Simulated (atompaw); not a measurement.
# How hard is this francium PAW (atompaw) potential?

atompaw 4.2.0.5 input, output lines left out:

```
Fr 87
GGA-PBE scalarrelativistic loggrid 2001 logderivrange -4 5 226
7 7 6 4 0 0
7 0 0
7 1 0
6 2 0
0 0 0
c
c
c
c
c
v
v
c
c
c
c
v
v
c
c
c
v
c
2
3.00 2.15 2.88 2.55
n
n
y
1.15
n
custom polynom2 7 10 vanderbiltortho gaussian
3 0 troulliermartins
2.95
2.85
3.00
3.00
3.00
3.00
```

The pseudo-atom Hamiltonian at the reference potential is diagonalised in spherical Bessel functions j_l(qr) that vanish at 20 bohr, with q² up to the cutoff. All-electron valence levels (Ry): 6s -2.4798, 7s -0.4368, 6p -1.2799, 7p -0.2453, 6d -0.2985.

Problem. How do the lowest levels (Ry) of each channel move with the cutoff, and are there ghosts?

Solution.

| cutoff (Ry) | s #1 | s #2 | s #3 | s #4 | p #1 | p #2 | d #1 | f #1 | f #2 | Σ f·Δε (mRy) |
| --- | --- | --- | --- | --- | --- | --- | --- | --- | --- | --- |
| 8 | -2.4771 | -0.4359 | -0.1350 | -0.0065 | -1.2689 | -0.2434 | -0.2948 | -0.0539 | 0.0337 | 71.8 |
| 10 | -2.4775 | -0.4367 | -0.1351 | -0.0066 | -1.2761 | -0.2446 | -0.2973 | -0.0542 | 0.0324 | 27.6 |
| 12 | -2.4779 | -0.4370 | -0.1351 | -0.0066 | -1.2771 | -0.2448 | -0.2980 | -0.0546 | 0.0306 | 21.0 |
| 15 | -2.4788 | -0.5795 | -0.4356 | -0.1351 | -1.2778 | -0.2449 | -0.2981 | -0.0554 | 0.0271 | 14.7 |
| 18 | -2.4792 | -1.3515 | -0.4366 | -0.1351 | -1.2789 | -0.2451 | -0.2982 | -0.0560 | 0.0244 | 7.3 |
| 21 | -2.4793 | -1.5559 | -0.4366 | -0.1351 | -1.2792 | -0.2451 | -0.2984 | -0.0565 | 0.0221 | 5.2 |
| 30 | -2.4797 | -1.6746 | -0.4368 | -0.1352 | -1.2797 | -0.2452 | -0.2984 | -0.0571 | 0.0193 | 1.7 |
| 35 | -2.4797 | -1.6810 | -0.4368 | -0.1352 | -1.2798 | -0.2452 | -0.2985 | -0.0571 | 0.0192 | 1.3 |
| 40 | -2.4798 | -1.6815 | -0.4368 | -0.1352 | -1.2798 | -0.2452 | -0.2985 | -0.0571 | 0.0192 | 0.9 |
| 45 | -2.4798 | -1.6816 | -0.4368 | -0.1352 | -1.2799 | -0.2452 | -0.2985 | -0.0571 | 0.0192 | 0.5 |
| 50 | -2.4798 | -1.6824 | -0.4368 | -0.1352 | -1.2799 | -0.2452 | -0.2985 | -0.0571 | 0.0192 | 0.4 |
| 400 | -2.4798 | -1.6832 | -0.4368 | -0.1352 | -1.2799 | -0.2452 | -0.2985 | -0.0571 | 0.0192 | 0.0 |

Result: ghost state, extra bound levels that the all-electron valence spectrum of the same l lacks: s at -22.9 eV (a true bound ghost makes a file unfit for plane-wave use); 10 mRy is reached at 18 Ry and 1 mRy at 40 Ry.

The atompaw run behind this needed 26 s of wall time on one thread (processor not recorded).
